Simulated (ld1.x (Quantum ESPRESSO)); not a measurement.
radon (Rn), TM: configuration errors across variants

* Element: Rn
* Generator: ld1.x (Quantum ESPRESSO) 7.5
* Type: norm-conserving Troullier–Martins (Kleinman–Bylander form)
* Functional: LDA (PZ)
* Relativity: scalar-relativistic
* Frozen core: [Xe] 4f14 5d10
* Valence charge: 8
* Reference configuration: 6s2 6p6
* Partial waves: 6p (bound): rc 2.15 bohr; 6s (bound): rc 1.75 bohr
* Local potential: the s channel
* Core correction: none

All-electron excitation energies from the reference (eV): (1) 6s2 6p5 11.946; (2) 6s2 6p4 32.562; (3) 6s2 6p3 62.556; (4) 6s2 6p5.5 4.940; (5) 6s1 6p6 27.033; (6) 6s2 6p2 102.505; (7) 6s2 6p5 spin 11.821; (8) 6s2 6p4 spin 31.992.

Spin tests fill each open shell by Hund’s rule, majority spin first.

A true bound ghost makes a file unfit for plane-wave use even where its test errors are small: the radial tests pick states by their node count and pass the ghost by.

Errors AE − PS in meV (a dash: test not solved or not reliable):

```csv
change,(1),(2),(3),(4),(5),(6),(7),(8),bound ghosts
base,-1.4,+7.4,+38,-1.6,+5.0,+108,+25,+144,none
wave 6p (bound): rc 2.15 bohr becomes 6p (bound): rc 1.34 bohr,-6.0,-22,-53,-2.3,+43,-92,+38,+206,p
wave 6p (bound): rc 2.15 bohr becomes 6p (bound): rc 1.78 bohr,-1.1,+7.8,+36,-1.4,+13,+97,+25,+140,none
wave 6p (bound): rc 2.15 bohr becomes 6p (bound): rc 1.96 bohr,-1.4,+7.5,+37,-1.5,+6.0,+106,+25,+143,none
wave 6p (bound): rc 2.15 bohr becomes 6p (bound): rc 2.22 bohr,-1.4,+7.3,+37,-1.6,+5.5,+107,+25,+144,none
wave 6p (bound): rc 2.15 bohr becomes 6p (bound): rc 2.54 bohr,-1.3,+6.2,+30,-1.5,+12,+80,+24,+139,none
wave 6p (bound): rc 2.15 bohr becomes 6p (bound): rc 2.84 bohr,-1.5,+1.6,+5.2,-1.4,+27,+1.3,+23,+131,none
```

(1) Give the same row for: wave 6p (bound): rc 2.15 bohr becomes 6p (bound): rc 3.20 bohr.

Results:

(1) -2.4, -9.4, -43, -1.5, +48, -139, +22, +120; bound ghosts: none.

Time and hardware: 8 timed runs behind this needed 2.8 to 4.1 s of wall time each (median 2.8 s), on one thread (processor not recorded).
